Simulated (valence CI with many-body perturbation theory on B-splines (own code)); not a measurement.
# E1 transitions of Rf⁹⁹⁺

Method: relativistic CI+MBPT: three valence electrons over a frozen Dirac-Fock core [He], a basis of 11 s, 11 p, 9 d, 7 f, 5 g, 2 h, 1 i functions for each j, with the one-electron correlation potential Σ1, the two-electron term Σ2, the three-electron term Σ3, Breit, model QED; selected CI, second order for the rest (own B-spline code, finite nucleus).

No measured spectrum was set against this ion. As an estimate, large intervals hold to a few tenths of a per cent, small ones and those within an open d or f shell to about a per cent.

Lines 151 to 200 of 249 in falling wavelength, among levels below 282670 × 10³ cm⁻¹, chosen from the strongest by gf and those to the six lowest levels. Wavelengths and rates use the calculated energies. Electric multipoles are in the length gauge, E1 and E2 with the static RPA response of the core. Weak lines are less certain than strong ones. Lines between different terms over intervals too small for the method are left out, as are lines whose strength nearly cancels.

Levels are named by their leading jj configuration (3d3/2^4 stands for four electrons in 3d with j = 3/2), which in mixed levels can hold well under half, so a name can repeat and another be missing. Letters in brackets count levels of one name in rising energy.

| λ vac (nm) | Upper | Lower | A (s⁻¹) | log gf | Branch % |
| --- | --- | --- | --- | --- | --- |
| 0.06232 | (2s 2p1/2 3d3/2) J=1/2 | (2s 2p1/2 2p3/2) J=3/2 [a] | 1.41e+14 | -1.79 | 1.4 |
| 0.06156 | (2s 2p1/2 3p3/2) J=5/2 | (2s^2 2p3/2) J=3/2 | 1.87e+13 | -2.20 | 17.7 |
| 0.06155 | (2p1/2^2 3p3/2) J=3/2 | (2s 2p1/2 2p3/2) J=3/2 [b] | 5.92e+13 | -1.87 | 4.2 |
| 0.06147 | (2s 2p1/2 3d5/2) J=5/2 [a] | (2s 2p1/2 2p3/2) J=3/2 [b] | 6.66e+14 | -0.64 | 10.2 |
| 0.06132 | (2s 2p1/2 3d5/2) J=5/2 [b] | (2s 2p1/2 2p3/2) J=3/2 [b] | 5.01e+15 | 0.23 | 76.8 |
| 0.06132 | (2p1/2^2 3d5/2) J=5/2 | (2p1/2^2 2p3/2) J=3/2 | 6.36e+15 | 0.33 | 98.1 |
| 0.06130 | (2s 2p1/2 3d5/2) J=3/2 | (2s 2p1/2 2p3/2) J=1/2 | 4.59e+15 | 0.01 | 72.7 |
| 0.06129 | (2s 2p1/2 3d5/2) J=3/2 | (2s 2p1/2 2p3/2) J=3/2 [b] | 1.06e+15 | -0.62 | 16.7 |
| 0.06107 | (2s 2p1/2 3d5/2) J=5/2 [a] | (2s 2p1/2 2p3/2) J=5/2 | 7.51e+13 | -1.60 | 1.2 |
| 0.06103 | (2p1/2^2 3p3/2) J=3/2 | (2s 2p1/2 2p3/2) J=3/2 [a] | 1.65e+13 | -2.43 | 1.2 |
| 0.06097 | (2s 2p1/2 3d5/2) J=7/2 | (2s 2p1/2 2p3/2) J=5/2 | 6.44e+15 | 0.46 | 99.9 |
| 0.06095 | (2s 2p1/2 3d5/2) J=5/2 [a] | (2s 2p1/2 2p3/2) J=3/2 [a] | 5.74e+15 | 0.28 | 88.1 |
| 0.06092 | (2s 2p1/2 3d5/2) J=5/2 [b] | (2s 2p1/2 2p3/2) J=5/2 | 9.25e+14 | -0.51 | 14.2 |
| 0.06089 | (2s 2p1/2 3d5/2) J=3/2 | (2s 2p1/2 2p3/2) J=5/2 | 5.88e+13 | -1.88 | 0.9 |
| 0.06086 | (2s^2 3d5/2) J=5/2 | (2s^2 2p3/2) J=3/2 | 6.50e+15 | 0.34 | 99.9 |
| 0.06080 | (2s 2p1/2 3d5/2) J=5/2 [b] | (2s 2p1/2 2p3/2) J=3/2 [a] | 4.66e+14 | -0.81 | 7.1 |
| 0.06077 | (2s 2p1/2 3d5/2) J=3/2 | (2s 2p1/2 2p3/2) J=3/2 [a] | 3.83e+14 | -1.07 | 6.1 |
| 0.04994 | (2s 2p1/2 3s) J=1/2 [a] | (2s 2p1/2^2) J=1/2 | 1.35e+14 | -2.00 | 8.2 |
| 0.04987 | (2s 2p1/2 3s) J=3/2 | (2s 2p1/2^2) J=1/2 | 2.71e+14 | -1.39 | 15.3 |
| 0.04974 | (2s 2p1/2 3s) J=1/2 [b] | (2s 2p1/2^2) J=1/2 | 9.01e+13 | -2.17 | 5.9 |
| 0.04965 | (2s 2p3/2 3s) J=5/2 | (2s 2p1/2 2p3/2) J=5/2 | 2.04e+14 | -1.34 | 17.6 |
| 0.04959 | (2s^2 3s) J=1/2 | (2s^2 2p1/2) J=1/2 | 2.99e+14 | -1.66 | 16.7 |
| 0.04959 | (2s 2p3/2 3s) J=1/2 | (2s 2p1/2 2p3/2) J=3/2 [b] | 3.43e+14 | -1.60 | 12.7 |
| 0.04957 | (2s 2p3/2 3s) J=5/2 | (2s 2p1/2 2p3/2) J=3/2 [a] | 1.89e+14 | -1.38 | 16.3 |
| 0.04955 | (2s 2p3/2 3s) J=3/2 [b] | (2s 2p1/2 2p3/2) J=3/2 [b] | 1.46e+14 | -1.67 | 9.7 |
| 0.04955 | (2s 2p3/2 3s) J=3/2 [a] | (2s 2p1/2 2p3/2) J=5/2 | 2.19e+14 | -1.49 | 10.4 |
| 0.04947 | (2s 2p3/2 3s) J=3/2 [a] | (2s 2p1/2 2p3/2) J=3/2 [a] | 5.48e+13 | -2.09 | 2.6 |
| 0.04873 | (2p1/2 2p3/2 3p1/2) J=3/2 [a] | (2s 2p1/2 2p3/2) J=1/2 | 1.14e+15 | -0.79 | 26.4 |
| 0.04873 | (2p1/2 2p3/2 3p1/2) J=1/2 | (2s 2p1/2 2p3/2) J=3/2 [b] | 3.74e+14 | -1.57 | 8.5 |
| 0.04872 | (2s 2p1/2 3p1/2) J=1/2 [a] | (2s^2 2p1/2) J=1/2 | 9.97e+14 | -1.15 | 97.4 |
| 0.04871 | (2p1/2 2p3/2 3p1/2) J=5/2 | (2s 2p1/2 2p3/2) J=3/2 [b] | 1.82e+15 | -0.41 | 42.7 |
| 0.04866 | (2s 2p1/2 3p1/2) J=3/2 | (2s^2 2p1/2) J=1/2 | 2.59e+15 | -0.43 | 99.1 |
| 0.04859 | (2p1/2^2 3p1/2) J=1/2 | (2s 2p1/2^2) J=1/2 | 3.96e+15 | -0.55 | 99.3 |
| 0.04858 | (2s 2p3/2 3p1/2) J=5/2 | (2s^2 2p3/2) J=3/2 | 2.48e+15 | -0.28 | 98.5 |
| 0.04857 | (2s 2p3/2 3p1/2) J=3/2 [a] | (2s^2 2p3/2) J=3/2 | 9.80e+14 | -0.86 | 97.6 |
| 0.04851 | (2p1/2 2p3/2 3p1/2) J=3/2 [b] | (2s 2p1/2 2p3/2) J=3/2 [b] | 8.98e+14 | -0.90 | 20.8 |
| 0.04847 | (2p1/2 2p3/2 3p1/2) J=3/2 [a] | (2s 2p1/2 2p3/2) J=5/2 | 1.02e+15 | -0.84 | 23.4 |
| 0.04847 | (2s 2p1/2 3p1/2) J=1/2 [b] | (2s^2 2p1/2) J=1/2 | 1.55e+15 | -0.96 | 97.6 |
| 0.04846 | (2p1/2 2p3/2 3p1/2) J=5/2 | (2s 2p1/2 2p3/2) J=5/2 | 1.79e+15 | -0.42 | 42.0 |
| 0.04840 | (2p1/2 2p3/2 3p1/2) J=1/2 | (2s 2p1/2 2p3/2) J=3/2 [a] | 3.20e+15 | -0.65 | 72.7 |
| 0.04840 | (2p1/2 2p3/2 3p1/2) J=3/2 [a] | (2s 2p1/2 2p3/2) J=3/2 [a] | 1.77e+15 | -0.60 | 40.8 |
| 0.04838 | (2s 2p1/2 4s) J=1/2 [a] | (2s 2p1/2 2p3/2) J=3/2 [b] | 1.07e+14 | -2.13 | 10.9 |
| 0.04838 | (2p1/2 2p3/2 3p1/2) J=5/2 | (2s 2p1/2 2p3/2) J=3/2 [a] | 2.64e+14 | -1.26 | 6.2 |
| 0.04831 | (2s 2p1/2 4s) J=3/2 | (2s 2p1/2 2p3/2) J=3/2 [b] | 1.27e+14 | -1.75 | 12.8 |
| 0.04831 | (2s 2p3/2 3p1/2) J=1/2 | (2s^2 2p3/2) J=3/2 | 2.64e+15 | -0.73 | 81.9 |
| 0.04830 | (2s 2p3/2 3p1/2) J=3/2 [b] | (2s^2 2p3/2) J=3/2 | 1.52e+15 | -0.67 | 73.7 |
| 0.04828 | (2s 2p1/2 4s) J=1/2 [b] | (2s 2p1/2 2p3/2) J=3/2 [b] | 2.52e+14 | -1.75 | 24.8 |
| 0.04826 | (2p1/2 2p3/2 3p1/2) J=3/2 [b] | (2s 2p1/2 2p3/2) J=5/2 | 2.19e+15 | -0.52 | 50.7 |
| 0.04819 | (2p1/2 2p3/2 3p1/2) J=3/2 [b] | (2s 2p1/2 2p3/2) J=3/2 [a] | 2.63e+14 | -1.44 | 6.1 |
| 0.04807 | (2s 2p1/2 4s) J=3/2 | (2s 2p1/2 2p3/2) J=5/2 | 2.54e+14 | -1.45 | 25.7 |

**Question.** How does gf follow from A for the line at 0.04871 nm?

**Answer.** gf = 1.4992 × (2J+1)_upper × A / σ², with σ = 205305592 cm⁻¹ and 2J+1 = 6: gf = 0.389.

Cost: the run behind this took 94 s of wall time on one thread of Intel Xeon Platinum 8488C (Sapphire Rapids). The host was shared, so the time is rough.
